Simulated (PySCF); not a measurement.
Match the calculated data to a structure.

All candidates are C6H9FO2.

| technique | computed result |
| --- | --- |
| 13C NMR | chemical shifts (computed TMS as zero) by class: 144.7 (1 C), 126.5 (1 C), 113.0 (1 C), 75.0 (1 C), 68.8 (1 C), 64.8 (1 C) ppm [GIAO PBE0/pcSseg-1] |
| NMR, other nuclei | isotropic shieldings of nuclei other than C and H, by class: 244 (1 O), 306 (1 O), 330 (1 F) ppm [GIAO PBE0/pcSseg-1] |
| Dipole | 1.66 D [PBE0/pcSseg-1] |
| 1H NMR | chemical shifts (computed TMS as zero) by class: 6.02 (1 H), 5.97 (1 H), 5.69 (1 H), 4.70 (1 H), 3.83 (1 H), 3.79 (1 H), 3.75 (1 H), 3.58 (1 H), 3.57 (1 H) ppm [GIAO PBE0/pcSseg-1] |
| Rotational structure | rotational constants A, B, C: 3.299, 1.268, 1.156 GHz [GFN2-xTB] |

Gas-phase values; electronic properties from PySCF, density fitting. Levels stand in brackets. The structure is a single GFN2-xTB conformer in the gas phase; no vibrational or solvent corrections. NMR values are class means; diastereotopic atoms form classes of their own.

Question: Which candidate is it?
A. `COC(C(=O)F)=C(C)C`
B. `CC/C(=C\C(=O)F)OC`
C. `O=CC1(F)CCOCC1`
D. `C=C[C@@]1(F)COCCO1`

Answer: D. It is `C=C[C@@]1(F)COCCO1`. Numbering: `[CH2:1]=[CH:2][C@@:3]1([F:4])[CH2:5][O:6][CH2:7][CH2:8][O:9]1`. Its formula, C6H9FO2, gives 2 degrees of unsaturation: 1 ring and 1 π bond in the structure found. 6 carbons fall into 6 classes; from least to most shielded: alkene CH carbon [C2] (144.7 ppm), terminal =CH2 carbon [C1] (126.5 ppm), sp3 C–F carbon [C3] (113.0 ppm), ring sp3 carbon bound to oxygen [C5] (75.0 ppm), ring sp3 carbon bound to oxygen [C7] (68.8 ppm), ring sp3 carbon bound to oxygen [C8] (64.8 ppm). Hydrogen classes from least to most shielded: 1 H on an alkene CH carbon, C2 (6.02 ppm), 1 H on a terminal =CH2 carbon, C1 (5.97 ppm), 1 H on a terminal =CH2 carbon, C1 (5.69 ppm), 1 H on an sp3 carbon bound to oxygen, C8 (4.70 ppm), 1 H on an sp3 carbon bound to oxygen, C7 (3.83 ppm), 1 H on an sp3 carbon bound to oxygen, C5 (3.79 ppm), 1 H on an sp3 carbon bound to oxygen, C7 (3.75 ppm), 1 H on an sp3 carbon bound to oxygen, C8 (3.58 ppm), 1 H on an sp3 carbon bound to oxygen, C5 (3.57 ppm). The other shieldings belong to: 244 ppm, cyclic ether oxygen [O9]; 306 ppm, cyclic ether oxygen [O6]; 330 ppm, alkyl fluorine [F4]. The optimised geometry has point group C1 and is an asymmetric top.

The others, at the same levels:
- `O=CC1(F)CCOCC1` fails: it has 4 carbon classes against 6; its computed 13C shifts are 216.5 (1 C), 96.4 (1 C), 65.9 (2 C), 37.4 (2 C) ppm, 1H shifts are 10.60 (1 H), 4.17 (2 H), 4.01 (2 H), 1.93 (2 H), 1.71 (2 H) ppm and rotational constant A is 2.233 GHz (against 3.299 GHz).
- `CC/C(=C\C(=O)F)OC` fails: its computed 13C shifts are 191.6 (1 C), 163.6 (1 C), 89.4 (1 C), 56.9 (1 C), 34.0 (1 C), 17.2 (1 C) ppm, 1H shifts are 4.59 (1 H), 3.83 (3 H), 2.72 (2 H), 1.27 (3 H) ppm and rotational constant A is 2.102 GHz (against 3.299 GHz).
- `COC(C(=O)F)=C(C)C` fails: its computed 13C shifts are 165.2 (1 C), 163.3 (1 C), 144.9 (1 C), 60.9 (1 C), 24.9 (1 C), 24.5 (1 C) ppm, 1H shifts are 3.75 (3 H), 2.37 (3 H), 2.26 (3 H) ppm and rotational constant A is 1.980 GHz (against 3.299 GHz).

Each candidate is one conformer, not necessarily the lowest. The conformers computed, where there is a choice (atom-mapped SMILES and torsion angles):
- `[CH3:1][CH2:2]/[C:3](=[CH:4]\[C:5](=[O:6])[F:7])[O:8][CH3:9]`: C1–C2–C3–C4 81°, C3–C4–C5–O6 179°, C2–C3–O8–C9 178°
- `[CH3:1][O:2][C:3]([C:4](=[O:5])[F:6])=[C:7]([CH3:8])[CH3:9]`: C1–O2–C3–C4 70°, O2–C3–C4–O5 -177°

The conformers of `C=C[C@@]1(F)COCCO1` and `O=CC1(F)CCOCC1` aren't listed.

Run times: 5 timed runs behind this (inputs of 18 atoms) took 33 s to 2.1 min of wall time each (median 65 s), on one thread of Arm Neoverse N1 (where recorded). Some hosts were shared with other jobs.
